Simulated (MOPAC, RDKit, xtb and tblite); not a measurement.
Internal rotation in SMILES c1ccc(-c2ccccn2)cc1 (C11H9N). Scanned: dihedral C3–C4–C5–N10; all other coordinates were relaxed at GFN2-xTB. Points at φ and −φ are mirror images. Heavy atoms are numbered in the order of the SMILES c1ccc(-c2ccccn2)cc1, hydrogens after them in the order of the atoms that carry them; the mirror image has the same energies with the sign of each dihedral reversed.

- PM6, restricted, heats of formation // GFN2-xTB (MOPAC)
- UFF // GFN2-xTB (RDKit)
- GFN2-xTB (xtb and tblite)

Energies in eV, each method relative to its own lowest point.

```
φ / °    PM6    UFF  GFN2-xTB
-----  -----  -----  --------
-150   0.005  0.001     0.000
-120   0.001  0.051     0.062
-90    0.013  0.134     0.120
-60    0.000  0.049     0.061
-30    0.004  0.000     0.000
0      0.038  0.102     0.013
30     0.004  0.000     0.000
60     0.000  0.049     0.061
90     0.013  0.134     0.120
120    0.001  0.051     0.062
150    0.005  0.001     0.000
180    0.039  0.102     0.013
```
